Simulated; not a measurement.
Results of a calculation; reference values are marked as such.
Rh2+, 43 electrons, occupied as [Kr] 4d(3/2: 4, 5/2: 2) 5s1 (not the ground configuration).

Code: a radial shooting solver on a logarithmic mesh with Libxc functionals. Model: Dirac Kohn-Sham, BLYP, spin-unpolarised, spherical densities, finite nucleus; Fermi nuclear charge, rms radius 4.4945 fm.

Energy parts (eV):
total: -130187.265
kinetic: 135732.857
electron-nucleus: -314077.576
Hartree: 51926.380
exchange-correlation: -3768.925

Orbitals (lengths in bohr, moments of r in powers of bohr):
[
 {"orbital": "1s1/2", "occ.": "2", "eigenvalue (eV)": "-23055.40", "<1/r>": "47.05"},
 {"orbital": "2s1/2", "occ.": "2", "eigenvalue (eV)": "-3364.219", "<1/r>": "10.79"},
 {"orbital": "2p1/2", "occ.": "2", "eigenvalue (eV)": "-3117.169", "<1/r>": "10.77"},
 {"orbital": "2p3/2", "occ.": "4", "eigenvalue (eV)": "-2972.478", "<1/r>": "10.17"},
 {"orbital": "3s1/2", "occ.": "2", "eigenvalue (eV)": "-622.3097", "<1/r>": "3.743"},
 {"orbital": "3p1/2", "occ.": "2", "eigenvalue (eV)": "-525.6272", "<1/r>": "3.647"},
 {"orbital": "3p3/2", "occ.": "4", "eigenvalue (eV)": "-500.7333", "<1/r>": "3.502"},
 {"orbital": "3d3/2", "occ.": "4", "eigenvalue (eV)": "-329.4612", "<1/r>": "3.331"},
 {"orbital": "3d5/2", "occ.": "6", "eigenvalue (eV)": "-324.5498", "<1/r>": "3.293"},
 {"orbital": "4s1/2", "occ.": "2", "eigenvalue (eV)": "-107.7585", "<1/r>": "1.420"},
 {"orbital": "4p1/2", "occ.": "2", "eigenvalue (eV)": "-78.1063", "<1/r>": "1.302"},
 {"orbital": "4p3/2", "occ.": "4", "eigenvalue (eV)": "-74.0764", "<1/r>": "1.258"},
 {"orbital": "4d3/2", "occ.": "4", "eigenvalue (eV)": "-29.4227", "<1/r>": "0.9579"},
 {"orbital": "4d5/2", "occ.": "2", "eigenvalue (eV)": "-28.9457", "<1/r>": "0.9470"},
 {"orbital": "5s1/2", "occ.": "1", "eigenvalue (eV)": "-21.3946", "<1/r>": "0.4973"}
]

The highest occupied level is 5s1/2 at -21.395 eV. Summed over all electrons, <r^2> = 34.66 bohr^2, which gives a Langevin (diamagnetic) susceptibility term of -27.4 x 10^-6 cm^3/mol.

Time and hardware: the calculation behind this took 0.16 s (wall time) on one thread (processor not recorded).
